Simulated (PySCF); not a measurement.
Does the structure fit the spectrum?

A compound C₄H₁₀Si₂ gives the data below (simulated from a calculation) and was assigned the structure `[SiH3]CC#CC[SiH3]`.

$^{13}$C{$^{1}$H} NMR (computed): δ 83.3 (C), 80.9 (C), 5.1 (CH3), -6.5 (CH).

$^{1}$H NMR (300 MHz, computed): δ 4.04 (d, 6H), 1.99 (s, 3H), 1.42 (sept, 1H).

Method: NMR shieldings at PBE0/pcSseg-1/GIAO, GFN2-xTB geometry, in PySCF (no solvent, non-relativistic, a single conformation, fast rotation and ring inversion assumed for equivalent nuclei).

Scale: $^{1}$H, $^{13}$C against TMS (reference shieldings calculated alike).

Question: Compare with the shifts computed for the proposed structure, pairing carbons in order of shift.

Answer: Mapped SMILES: `[SiH3:1][CH2:2][C:3]#[C:4][CH2:5][SiH3:6]`. Hydrogens are named by the atom that carries them.

```csv
atom,computed for proposal,given list,difference
C3,82.1,83.3,-1.2
C4,82.1,80.9,+1.2
C2,0.1,5.1,-5.0
C5,0.1,-6.5,+6.6
```

The rms difference is 4.2 ppm and the largest +6.6 ppm at C5 (propargylic sp3 CH2 bonded to Si). The proposal also would give 2 carbon signals, not 4. The carbon types in order of shift don't match either: C, C, CH2, CH2 for the proposal against C, C, CH3, CH in the data. The proposal doesn't fit.

Question: Which isomer fits?

Answer: SMILES CC#CC([SiH3])[SiH3].

1. Carbon types of the structure: 2 × C, 1 × CH, 1 × CH3, leaving 6 H on heteroatoms.
2. δC 83.3, 80.9: alkyne carbon; the triple bond shields along its axis, which puts it between sp3 and sp2 carbons.
3. δC 5.1: propargylic methyl carbon; saturated and bonded to C and H only.
4. δC -6.5: propargylic sp3 CH bonded to 2 Si; an electropositive neighbour leaves it electron-rich and shielded.
5. δH 1.99: hydrogen on a propargylic methyl carbon.

The data come from this structure; uniqueness wasn't tested.

Shifts are as computed. Against solution values, carbons near 30 ppm lie about +3 ppm off and those near 130 ppm about +5 ppm. Of 1211 compounds with measured shifts, 218 miss one by over three times the rms of a fit or turn the order of signals round; such compounds aren't used in these exercises. Multiplicities follow the n + 1 count of equivalent neighbours, as no J values were calculated; m marks all less simple cases, F and P coupling included.

Run times: of two timed runs behind this (PBE0/pcSseg-1 NMR shielding; inputs of 16 atoms), the shorter needed 18 s of wall time and the longer 83 s, on one thread of Intel Xeon at 2.5 GHz (where recorded). Some hosts were shared, so the times are rough.
